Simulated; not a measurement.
Reaction (ligand exchange at the Si–C bond): `NC[SiH](O)O` + `N[SiH](Cl)Cl` → `O[SiH](O)N[SiH](Cl)Cl` + CH₃NH₂

Computed with an electronic-structure code on PBE0-D4/def2-TZVP structures; ΔE is electronic, products minus reactants. CBS: MP2 limit from def2 TZ/QZ plus the TZ coupled-cluster correction, frozen cores. DFT in def2-TZVPP. B3LYP here is the variant with VWN-RPA as its local correlation; programs differ in this. One conformer a species, not always the lowest.

`NC[SiH](O)O`:

Cartesian coordinates in Å:
```
N -1.059 -0.550 1.211
C -0.870 0.318 0.042
Si 0.761 -0.147 -0.780
O 1.386 1.048 -1.711
O 1.754 -0.504 0.477
H -1.296 -1.492 0.923
H -1.822 -0.226 1.792
H -1.714 0.332 -0.662
H -0.751 1.347 0.400
H 0.608 -1.291 -1.712
H 1.775 1.798 -1.258
H 1.227 -0.633 1.279
```

`N[SiH](Cl)Cl`:

Cartesian coordinates in Å:
```
N -0.831 -0.679 0.294
Si 0.360 0.348 -0.330
Cl -0.213 2.265 0.068
Cl 2.233 0.101 0.479
H -1.231 -0.508 1.202
H -0.821 -1.661 0.066
H 0.504 0.133 -1.780
```

`O[SiH](O)N[SiH](Cl)Cl`:

Z-matrix (Å, degrees):
```
Si
O 1 1.638
N 1 1.726 2 115.2
O 1 1.633 2 106.2 3 114.7
H 1 1.479 2 109.3 3 -122.3
H 2 0.959 1 117.6 3 70.6
Si 3 1.694 1 129.2 2 -76.2
H 3 1.013 1 114.1 2 95.2
H 4 0.958 1 116.6 2 28.4
Cl 7 2.044 3 110.2 1 135.8
Cl 7 2.054 3 107.2 1 16.0
H 7 1.472 3 116.2 1 -103.1
```

CH₃NH₂:

```xyz
7

C     0.257   -0.449    0.235
N    -0.646    0.616   -0.169
H     1.233   -0.456   -0.271
H    -0.219   -1.415    0.054
H     0.440   -0.380    1.310
H    -0.837    0.564   -1.161
H    -0.228    1.521    0.001
```

```csv
level,ΔE (kcal/mol),difference from CCSD(T)/CBS
PBE-D4,-17.7,2.8
B3LYP-D4,-20.5,0.0
ωB97X-V,-19.6,0.9
r2SCAN,-19.6,0.9
PBE0,-18.2,2.3
B3LYP,-19.0,1.5
HF/def2-TZVPP,-22.9,-2.4
HF/def2-QZVPP,-23.2,-2.7
HF/CBS(def2),-23.3,-2.8
MP2/CBS(def2),-20.9,-0.4
CCSD(T)/CBS,-20.5,0
```

Largest T1 diagnostic among the species: 0.011.

In def2-TZVPP, CCSD(T) changes the Hartree–Fock value by +2.5 kcal/mol (the triples alone add +0.3 kcal/mol) and MP2 changes it by +2.0 kcal/mol. The D4 term adds −1.5 kcal/mol with B3LYP and −0.9 kcal/mol with PBE0; it sums over pairs of atoms, weighted by their polarisabilities, and B3LYP, whose exchange is more repulsive, gets the larger term. From PBE to PBE0 (25 % exact exchange), in def2-TZVPP and without D4, ΔE moves by −1.4 kcal/mol.

CCSD(T)/CBS has its own doubt, a few kJ/mol and more with outer-core shells, so smaller differences from it don't rank the levels.

Wall-clock times of runs on species here (7 to 12 atoms): PBE-D4/def2-TZVPP single point (4 runs), 1.1 to 4.9 s each on 2 to 4 threads, plus one NVIDIA H100 GPU for one of the runs; B3LYP-D4/def2-TZVPP single point (4 runs), 1.5 to 6.5 s each on 2 to 4 threads, plus one NVIDIA H100 GPU for one of the runs; MP2/def2-QZVPP single point (4 runs), 4.9 to 28 s each on 2 to 4 threads, plus one NVIDIA H100 GPU for one of the runs; PBE0-D4/def2-TZVP vibrational analysis (2 runs), 25 to 90 s each on 2 threads. They ran on AMD EPYC 7R13 or Arm Neoverse V1 (where recorded). Some hosts and some GPUs were shared, and the program was a development build.
